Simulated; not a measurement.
Start from `OCSP` and change one atom or group to get `OC[S][GeH3]`.

PBE0-D4/def2-TZVP geometries, multiplicity 1. Each molecule was computed in one conformer, which needn't be the lowest.

Scalar relativity is left out up to krypton.

```
                                      property  `OCSP`
         HOMO–LUMO gap (B3LYP/def2-TZVPP) / eV    6.57
       HOMO–LUMO gap (ωB97M-V/def2-TZVPP) / eV   11.16
           HOMO energy (B3LYP/def2-TZVPP) / eV   -7.03
size of the dipole moment (PBE/def2-TZVPP) / D    1.86
           HOMO–LUMO gap (PBE/def2-TZVPP) / eV    4.87
            HOMO energy (PBE0/def2-TZVPP) / eV   -7.27
```

Question: Give the same properties after the change, and the shifts. (Best estimate.)

Answer: Computed: 
```csv
property,`OC[S][GeH3]`,shift
HOMO–LUMO gap (B3LYP/def2-TZVPP) / eV,6.53,-0.04
HOMO–LUMO gap (ωB97M-V/def2-TZVPP) / eV,11.03,-0.13
HOMO energy (B3LYP/def2-TZVPP) / eV,-6.90,0.13
size of the dipole moment (PBE/def2-TZVPP) / D,1.83,-0.03
HOMO–LUMO gap (PBE/def2-TZVPP) / eV,4.91,0.04
HOMO energy (PBE0/def2-TZVPP) / eV,-7.13,0.14
```

Dipoles are sizes alone; their direction can turn.

B3LYP here is the variant with VWN-RPA as its local correlation; programs differ in this.

Positive LUMOs are unbound, so they and the gaps depend on the basis.

Wall-clock times of runs on species here (9 to 10 atoms): PBE0-D4/def2-TZVPP single point (2 runs), 3.2 to 7 s each on 2 to 4 threads; PBE0-D4/def2-TZVP vibrational analysis, 4.5 min on 2 threads. They ran on Arm Neoverse V1 or Intel Xeon Platinum 8259CL. The hosts were shared, and the program was a development build.
